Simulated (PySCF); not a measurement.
Isomers of C7H9FGe. Method used: PBE0-D3(BJ)/def2-SVP geometry optimisation, gas phase in PySCF. Energies are electronic, without zero-point or thermal terms, for one conformer each. No frequencies were run at this level. Point groups hold within 0.08 Å.

Question: Rank from lowest to highest electronic energy at this level (kcal/mol).
A. `[CH2:1]=[C:2]([F:3])[Ge@H:4]1[CH:5]=[CH:6][CH:7]=[C:8]1[CH3:9]` with C1–C2–Ge4–C5 129°
B. `[CH2:1]=[CH:2][CH2:3][Ge@H:4]1[CH:5]=[CH:6][CH:7]=[C:8]1[F:9]` with C1–C2–C3–Ge4 -100°, C2–C3–Ge4–C5 -40°
C. `[CH2:1]=[CH:2][C:3]1=[CH:4][C:5]([F:6])=[CH:7][Ge@H:8]1[CH3:9]` with C1–C2–C3–C4 178°
D. `[CH2:1]=[C:2]([CH3:3])[C:4]1=[C:5]([F:6])[CH:7]=[CH:8][GeH2:9]1` with C1–C2–C4–C5 -179°
E. `[F:1][CH2:2][c:3]1[cH:4][cH:5][c:6]([GeH3:7])[cH:8][cH:9]1` with F1–C2–C3–C4 -90°

Answer: E (0.0), C (24.0), D (29.1), A (36.4), B (39.3).

As drawn, the lowest has an aromatic ring, which the highest lacks; the highest has a C=C bond outside aromatic rings, which the lowest lacks.

```
                        SMILES       E (Eh)  E rel (kcal/mol)  dipole (D)  point group       A, B, C (MHz)
          FCc1cc[c]([GeH3])cc1  -2447.79254               0.0        1.51            –  4258, 421.2, 398.8
C=C[C]1=CC(F)=[CH][Ge@H]1[CH3]  -2447.75426              24.0        1.83           C1   1625, 1007, 676.6
  C=C(C)[C]1=C(F)C=[CH][GeH2]1  -2447.74610              29.1        0.88      near Cs   1634, 1058, 650.0
  C=[C](F)[Ge@H]1[CH]=CC=[C]1C  -2447.73456              36.4        1.10           C1  1789, 984.2, 844.7
  C=C[CH2][Ge@H]1[CH]=CC=[C]1F  -2447.72999              39.3        1.34           C1   1407, 1065, 934.4
```

How do the relative energies change in single points at KT3/pcSseg-1 (no added dispersion term) on the same geometries?

```csv
SMILES,PBE0-D3(BJ)/def2-SVP (kcal/mol),KT3/pcSseg-1 (kcal/mol),shift
FCc1cc[c]([GeH3])cc1,0.0,0.0,0.0
C=C[C]1=CC(F)=[CH][Ge@H]1[CH3],24.0,21.0,-3.0
C=C(C)[C]1=C(F)C=[CH][GeH2]1,29.1,28.1,-1.0
C=[C](F)[Ge@H]1[CH]=CC=[C]1C,36.4,32.7,-3.7
C=C[CH2][Ge@H]1[CH]=CC=[C]1F,39.3,36.9,-2.4
```

Each column counts from its own lowest isomer. The order is unchanged; the largest shift is 3.7 kcal/mol.

Wall times with 18 atoms in the input: KT3/pcSseg-1 NMR shielding (5 runs), 85 s to 3.1 min each; PBE0-D3(BJ)/def2-SVP geometry optimisation (5 runs), 3.9 to 11 min each. They ran on one thread of Arm Neoverse N1 or Intel Xeon at 2.5 GHz. This isn't a like-for-like benchmark. The hosts were shared, so the times are rough.
